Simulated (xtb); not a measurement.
xtb input (GFN2-xTB):

```bash
xtb mol.xyz --gfn 2 --sp --chrg 0 --uhf 0
```
mol.xyz:
```
7

C      1.08331416    -0.36964599     0.01428232
C     -0.11449762     0.29184644    -0.57145929
O     -1.13643185     0.27846473     0.23147453
H      1.39523303    -1.17287007    -0.65956252
H      1.90627708     0.35094910     0.01626492
H      0.93967941    -0.77368304     1.03389627
H     -0.96263393    -0.16531657     1.10066690
```

Output:

```
           -------------------------------------------------
          |                Calculation Setup                |
           -------------------------------------------------

           -------------------------------------------------
          |                 G F N 2 - x T B                 |
           -------------------------------------------------

        Reference                      10.1021/acs.jctc.8b01176
      * Hamiltonian:
        H0-scaling (s, p, d)           1.850000    2.230000    2.230000
        zeta-weighting                 0.500000
      * Dispersion:
        s8                             2.700000
        a1                             0.520000
        a2                             5.000000
        s9                             5.000000
      * Repulsion:
        kExp                           1.500000    1.000000
        rExp                           1.000000
      * Coulomb:
        alpha                          2.000000
        third order                    shell-resolved
        anisotropic                    true
        a3                             3.000000
        a5                             4.000000
        cn-shift                       1.200000
        cn-exp                         4.000000
        max-rad                        5.000000

          ...................................................
          :                      SETUP                      :
          :.................................................:
          :  # basis functions                  16          :
          :  # atomic orbitals                  16          :
          :  # shells                           10          :
          :  # electrons                        18          :
          :  max. iterations                   250          :
          :  Hamiltonian                  GFN2-xTB          :
          :  restarted?                      false          :
          :  GBSA solvation                  false          :
          :  PC potential                    false          :
          :  electronic temp.          300.0000000     K    :
          :  accuracy                    1.0000000          :
          :  -> integral cutoff          0.2500000E+02      :
          :  -> integral neglect         0.1000000E-07      :
          :  -> SCF convergence          0.1000000E-05 Eh   :
          :  -> wf. convergence          0.1000000E-03 e    :
          :  Broyden damping             0.4000000          :
          :  net charge                          0          :
          :  unpaired electrons                  0          :
          ...................................................

 iter      E             dE          RMSdq      gap      omega  full diag
   1    -10.3756973 -0.103757E+02  0.507E+00    2.85       0.0  T
   2    -10.3771632 -0.146584E-02  0.315E+00    2.81       1.0  T
   3    -10.3765454  0.617741E-03  0.513E-01    2.83       1.0  T
   4    -10.3780238 -0.147835E-02  0.167E-01    2.84       1.0  T
   5    -10.3780286 -0.482019E-05  0.665E-02    2.84       1.0  T
   6    -10.3780372 -0.863514E-05  0.262E-02    2.84       1.4  T
   7    -10.3780400 -0.273669E-05  0.788E-03    2.84       4.8  T
   8    -10.3780402 -0.232487E-06  0.296E-03    2.84      12.8  T
   9    -10.3780403 -0.407963E-07  0.582E-04    2.84      64.9  T
  10    -10.3780403 -0.109044E-08  0.274E-04    2.84     138.0  T

   *** convergence criteria satisfied after 10 iterations ***

         #    Occupation            Energy/Eh            Energy/eV
      -------------------------------------------------------------
         1        2.0000           -0.7249008             -19.7256
       ...           ...                  ...                  ...
         3        2.0000           -0.6167025             -16.7813
         4        2.0000           -0.5581175             -15.1872
         5        2.0000           -0.5342599             -14.5380
         6        2.0000           -0.5064140             -13.7802
         7        2.0000           -0.4783175             -13.0157
         8        2.0000           -0.4577018             -12.4547
         9        2.0000           -0.3651656              -9.9367 (HOMO)
        10                         -0.2606928              -7.0938 (LUMO)
        11                          0.0542688               1.4767
        12                          0.1434750               3.9042
        13                          0.1795554               4.8860
        14                          0.1961009               5.3362
       ...                                ...                  ...
        16                          0.3845601              10.4644
      -------------------------------------------------------------
                  HL-Gap            0.1044728 Eh            2.8429 eV
             Fermi-level           -0.3129292 Eh           -8.5152 eV

 SCC (total)                   0 d,  0 h,  0 min,  0.004 sec
 SCC setup                      ...        0 min,  0.000 sec (  4.236%)
 Dispersion                     ...        0 min,  0.000 sec (  1.284%)
 classical contributions        ...        0 min,  0.000 sec (  0.645%)
 integral evaluation            ...        0 min,  0.001 sec ( 14.192%)
 iterations                     ...        0 min,  0.002 sec ( 56.053%)
 molecular gradient             ...        0 min,  0.001 sec ( 19.519%)
 printout                       ...        0 min,  0.000 sec (  3.719%)

         :::::::::::::::::::::::::::::::::::::::::::::::::::::
         ::                     SUMMARY                     ::
         :::::::::::::::::::::::::::::::::::::::::::::::::::::
         :: total energy             -10.282210229598 Eh    ::
         :: gradient norm              0.030018473579 Eh/a0 ::
         :: HOMO-LUMO gap              2.842850699030 eV    ::
         ::.................................................::
         :: SCC energy               -10.378040134535 Eh    ::
         :: -> isotropic ES            0.010722661845 Eh    ::
         :: -> anisotropic ES          0.002707307704 Eh    ::
         :: -> anisotropic XC          0.003582855696 Eh    ::
         :: -> dispersion             -0.002035668809 Eh    ::
         :: repulsion energy           0.095829904937 Eh    ::
         :: add. restraining           0.000000000000 Eh    ::
         :: total charge              -0.000000000000 e     ::
         :::::::::::::::::::::::::::::::::::::::::::::::::::::

           -------------------------------------------------
          |                Property Printout                |
           -------------------------------------------------

    * Orbital Energies and Occupations

         #    Occupation            Energy/Eh            Energy/eV
      -------------------------------------------------------------
         1        2.0000           -0.7249008             -19.7256
         2        2.0000           -0.6367759             -17.3276
         3        2.0000           -0.6167025             -16.7813
         4        2.0000           -0.5581175             -15.1872
         5        2.0000           -0.5342599             -14.5380
         6        2.0000           -0.5064140             -13.7802
         7        2.0000           -0.4783175             -13.0157
         8        2.0000           -0.4577018             -12.4547
         9        2.0000           -0.3651656              -9.9367 (HOMO)
        10                         -0.2606928              -7.0938 (LUMO)
        11                          0.0542688               1.4767
        12                          0.1434750               3.9042
        13                          0.1795554               4.8860
        14                          0.1961009               5.3362
Note: The following floating-point exceptions are signalling: IEEE_DENORMAL
normal termination of xtb
        15                          0.2238825               6.0922
        16                          0.3845601              10.4644
      -------------------------------------------------------------
                  HL-Gap            0.1044728 Eh            2.8429 eV
             Fermi-level           -0.3129292 Eh           -8.5152 eV

     #   Z          covCN         q      C6AA      α(0)
     1   6 C        3.750    -0.103    22.539     6.771
     2   6 C        1.833    -0.035    32.100     9.153
     3   8 O        1.658    -0.268    18.452     5.799
     4   1 H        0.924     0.062     2.172     2.305
     5   1 H        0.924     0.062     2.172     2.305
     6   1 H        0.922     0.006     2.954     2.688
     7   1 H        0.801     0.275     0.802     1.407

 Mol. C6AA /au·bohr⁶  :        408.426852
 Mol. C8AA /au·bohr⁸  :       8904.203103
 Mol. α(0) /au        :         30.426834

Wiberg/Mayer (AO) data.
largest (>0.10) Wiberg bond orders for each atom

 ---------------------------------------------------------------------------
     #   Z sym  total        # sym  WBO       # sym  WBO       # sym  WBO
 ---------------------------------------------------------------------------
     1   6 C    3.991 --     2 C    1.095     6 H    0.963     4 H    0.949
                             5 H    0.949
     2   6 C    2.687 --     3 O    1.473     1 C    1.095
     3   8 O    2.393 --     2 C    1.473     7 H    0.856
     4   1 H    0.996 --     1 C    0.949
     5   1 H    0.996 --     1 C    0.949
     6   1 H    1.000 --     1 C    0.963
     7   1 H    0.924 --     3 O    0.856
 ---------------------------------------------------------------------------

Topologies differ in total number of bonds
Writing topology from bond orders to xtbtopo.mol

molecular dipole:
                 x           y           z       tot (Debye)
 q only:        0.270      -0.280       0.426
   full:        0.442      -0.621       1.065       3.329
molecular quadrupole (traceless):
                xx          xy          yy          xz          yz          zz
 q only:       -0.226       0.569      -0.622      -1.470      -0.092       0.848
  q+dip:       -0.101       0.853      -0.267      -1.664       0.502       0.368
   full:       -0.251       1.188       0.222      -1.677       1.026       0.029

           -------------------------------------------------
          | TOTAL ENERGY              -10.282210229598 Eh   |
          | GRADIENT NORM               0.030018473579 Eh/α |
          | HOMO-LUMO GAP               2.842850699030 eV   |
           -------------------------------------------------

------------------------------------------------------------------------
------------------------------------------------------------------------
 total:
 SCF:
```
